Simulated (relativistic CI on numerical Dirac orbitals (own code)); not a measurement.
**One change at a time: Ac28+**

Base calculation: Dirac-Coulomb-Breit CI, orbitals from a KLI potential per configuration, model QED, unscaled Slater integrals.

CI space (outside the closed core [Kr]): 4d¹⁰4f¹⁴5s, 4d¹⁰4f¹⁴5p, 4d¹⁰4f¹³5s², 4d¹⁰4f¹⁴5d, 4d¹⁰4f¹³5s5p, 4d¹⁰4f¹⁴5f, 4d¹⁰4f¹⁴5g, 4d¹⁰4f¹³5s5d, 4d¹⁰4f¹⁴6s, 4d¹⁰4f¹⁴6p, 4d⁹4f¹⁴5s², 4d¹⁰4f¹³5s5f, 4d¹⁰4f¹³5s6s, 4d¹⁰4f¹⁴6d, 4d¹⁰4f¹³5s6p, 4d⁹4f¹⁴5s5p, 4d¹⁰4f¹⁴6f, 4d¹⁰4f¹⁴7s. Double excitations out of closed p, d and f shells are left out; levels of such configurations are missing from the list, as are those of other unlisted configurations, and high levels can miss mixing partners.

Variants: (1) P86 correlation estimate; (2) Breit term removed; (3) non-relativistic limit. Shifts of the energy above 4d¹⁰4f¹⁴5s ²S1/2, in cm⁻¹, for the lowest level and the first level of each name with at least 55 % of one term (blank where a level changes its place among those of its configuration and J or its character, or is not in the variant):

```tsv
Level	Base	Δ(1)	Δ(2)	Δ(3)
4d¹⁰4f¹⁴5s ²S1/2	0	0	0	0
4d¹⁰4f¹⁴5p ²P°1/2	500492	+2068	-3835	-80326
4d¹⁰4f¹³5s² ²F°7/2	923263	+8846	-6562	+850448
4d¹⁰4f¹⁴5p ²P°3/2	967603	+2069	+1021	-547437
4d¹⁰4f¹³5s² ²F°5/2	996361	+8846	-4028	+777350
4d¹⁰4f¹³5s5p ⁴G5/2	1432752	+10582	-8209	+691312
4d¹⁰4f¹⁴5d ²D3/2	1751940	+4168	+3039	-582239
4d¹⁰4f¹³5s5p ⁴G11/2	1825814	+10582	-5571	+298250
4d¹⁰4f¹³5s5p ²D3/2	1836972	+10581	-5944	+300251
4d¹⁰4f¹⁴5d ²D5/2	1837183	+4653	+5369	-667482
4d¹⁰4f¹³5s5p ⁴F9/2	1847695	+10582	-5731	
4d¹⁰4f¹³5s5p ⁴D1/2	1889378	+10582	-3568	+224801
4d¹⁰4f¹³5s5p ²G9/2	1908171	+10582	-3277	
4d¹⁰4f¹³5s5d ⁴P°5/2	2638057	+12581	-3957	+250012
```

At this charge energies of transitions that change n are usually good to better than 1 %, and those within a shell (Δn = 0) to a few per cent.

Ionisation energy from the two ground configurations alone: base 925.261 eV; P86 correlation estimate 926.084 eV; Breit term removed 926.138 eV. The NIST ASD value (theoretical) is 950 eV. The gap of more than 2 % comes from missing correlation, or from a tabulated value that is itself an estimate.

LS names give the leading component of a level, which can be under half, so a name can repeat, a term be missing and a line seem to break the LS rules.

Timing: 4 timed runs behind this took 0.77 to 1.2 s of wall time each, on one thread of Arm Neoverse V2. The hosts were shared with other jobs.
